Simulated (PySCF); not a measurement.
Radial density of At (astatine, neutral)

BP86, [Xe] 4f14 5d10 6s2 6p5, 2P determinant. Calculation: PySCF 2.14, in x2c-QZVPPall (16s10p9d6f1g, 142 functions); scalar relativity by spin-free X2C-1e.

```tsv
r (bohr)	4πr²ρ (e/bohr)	4πr²(ρα − ρβ)
0.0172	106.5	0.0065
0.0290	126.6	0.0120
0.0488	162.6	0.0046
0.0821	126.9	0.0025
0.138	152.9	0.0175
0.232	88.72	0.0133
0.390	95.75	0.0093
0.657	33.36	0.0969
1.10	18.02	-0.0156
1.86	5.512	0.4662
3.13	1.696	0.2897
5.26	0.1251	0.0183
8.84	0.0009163	0.0000
```

Densities and radii are taken from the X2C orbitals without a picture-change correction, which distorts them close to the nucleus.

Spin-orbit coupling, absent here, splits the open shell strongly.

(1) Where is the radial spin density 4πr²(ρα − ρβ) most negative, and why is it negative at all?

Answers

(1) Around r = 1.10 bohr, down to -0.0156 e/bohr: exchange with the open shell polarises the paired shells in an unrestricted calculation.
